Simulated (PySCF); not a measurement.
Isomers of C4H17N3Si3, mass 191.073 u with the commonest isotopes. Computed with PBE0-D3(BJ)/def2-SVP geometry optimisation, gas phase (PySCF). One conformer each, none proved a minimum here; rigid rotors.

**Question.** Order these by rotational constant C, largest first.
A. `[CH3:1][C:2]([CH3:3])([CH3:4])[SiH:5]1[NH:6][SiH2:7][NH:8][SiH2:9][NH:10]1` with C2–Si5–N6–Si7 -164°, Si5–N6–Si7–N8 8°, N6–Si7–N8–Si9 39°, Si7–N8–Si9–N10 -39°
B. `[NH2:1][SiH2:2][N:3]([SiH3:4])[SiH2:5][N:6]1[CH2:7][CH2:8][CH2:9][CH2:10]1` with H–N1–Si2–N3 -136° and 75°, N1–Si2–N3–Si4 -102°, Si2–N3–Si5–N6 -112°, N3–Si5–N6–C7 -137°, Si5–N6–C7–C8 -122°, N6–C7–C8–C9 -22°, C7–C8–C9–C10 -1°, C8–C9–C10–N6 24°
C. `[CH3:1][CH:2]([CH3:3])[Si@@H:4]1[NH:5][SiH2:6][NH:7][Si@H:8]([CH3:9])[NH:10]1` with C1–C2–Si4–N5 -179°, C2–Si4–N5–Si6 -108°, Si4–N5–Si6–N7 -48°, N5–Si6–N7–Si8 45°, Si6–N7–Si8–C9 112°

**Answer.** A (464.5 MHz), B (442.6 MHz), C (429.8 MHz).

**Question.** Order these by dipole moment, largest first.
A. `[NH2:1][SiH2:2][N:3]([SiH3:4])[SiH2:5][N:6]1[CH2:7][CH2:8][CH2:9][CH2:10]1` with H–N1–Si2–N3 -136° and 75°, N1–Si2–N3–Si4 -102°, Si2–N3–Si5–N6 -112°, N3–Si5–N6–C7 -137°, Si5–N6–C7–C8 -122°, N6–C7–C8–C9 -22°, C7–C8–C9–C10 -1°, C8–C9–C10–N6 24°
B. `[CH3:1][C:2]([CH3:3])([CH3:4])[SiH:5]1[NH:6][SiH2:7][NH:8][SiH2:9][NH:10]1` with C2–Si5–N6–Si7 -164°, Si5–N6–Si7–N8 8°, N6–Si7–N8–Si9 39°, Si7–N8–Si9–N10 -39°
C. `[CH3:1][CH:2]([CH3:3])[Si@@H:4]1[NH:5][SiH2:6][NH:7][Si@H:8]([CH3:9])[NH:10]1` with C1–C2–Si4–N5 -179°, C2–Si4–N5–Si6 -108°, Si4–N5–Si6–N7 -48°, N5–Si6–N7–Si8 45°, Si6–N7–Si8–C9 112°
D. `[CH3:1][CH:2]([CH3:3])[Si@@H:4]1[NH:5][SiH2:6][NH:7][Si@@H:8]([CH3:9])[NH:10]1` with C1–C2–Si4–N5 55°, C2–Si4–N5–Si6 -159°, Si4–N5–Si6–N7 40°, N5–Si6–N7–Si8 7°, Si6–N7–Si8–C9 -164°

**Answer.** A (2.21 D), B (1.23 D), D (1.10 D), C (0.37 D).

**Question.** Order these by rotational constant B, smallest first.
A. `[CH3:1][CH:2]([CH3:3])[Si@@H:4]1[NH:5][SiH2:6][NH:7][Si@H:8]([CH3:9])[NH:10]1` with C1–C2–Si4–N5 -179°, C2–Si4–N5–Si6 -108°, Si4–N5–Si6–N7 -48°, N5–Si6–N7–Si8 45°, Si6–N7–Si8–C9 112°
B. `[CH3:1][CH:2]([CH3:3])[Si@@H:4]1[NH:5][SiH2:6][NH:7][Si@@H:8]([CH3:9])[NH:10]1` with C1–C2–Si4–N5 55°, C2–Si4–N5–Si6 -159°, Si4–N5–Si6–N7 40°, N5–Si6–N7–Si8 7°, Si6–N7–Si8–C9 -164°
C. `[NH2:1][SiH2:2][N:3]([SiH3:4])[SiH2:5][N:6]1[CH2:7][CH2:8][CH2:9][CH2:10]1` with H–N1–Si2–N3 -136° and 75°, N1–Si2–N3–Si4 -102°, Si2–N3–Si5–N6 -112°, N3–Si5–N6–C7 -137°, Si5–N6–C7–C8 -122°, N6–C7–C8–C9 -22°, C7–C8–C9–C10 -1°, C8–C9–C10–N6 24°

**Answer.** C (521.8 MHz), A (565.0 MHz), B (612.2 MHz).

```tsv
SMILES	point group	Ia (u·Å²)	Ib (u·Å²)	Ic (u·Å²)	κ	μa (D)	μb (D)	μc (D)
CC(C)[Si@@H]1N[SiH2]N[Si@H](C)N1	C1	393.57	894.51	1175.76	-0.68	0.15	0.34	0.03
N[SiH2]N([SiH3])[SiH2]N1CCCC1	C1	391.06	968.53	1141.86	-0.81	0.90	1.81	0.89
CC(C)(C)[SiH]1N[SiH2]N[SiH2]N1	Cs	356.30	882.25	1088.11	-0.77	1.10	0.04	0.55
CC(C)[Si@@H]1N[SiH2]N[Si@@H](C)N1	C1	435.20	825.45	1078.83	-0.58	0.15	0.91	0.60
```

Timing: 4 timed runs behind this (PBE0-D3(BJ)/def2-SVP geometry optimisation; inputs of 27 atoms) took 15 to 58 min of wall time each, on one thread of Arm Neoverse V1 or Intel Xeon at 2.5 GHz. The hosts were shared with other jobs.
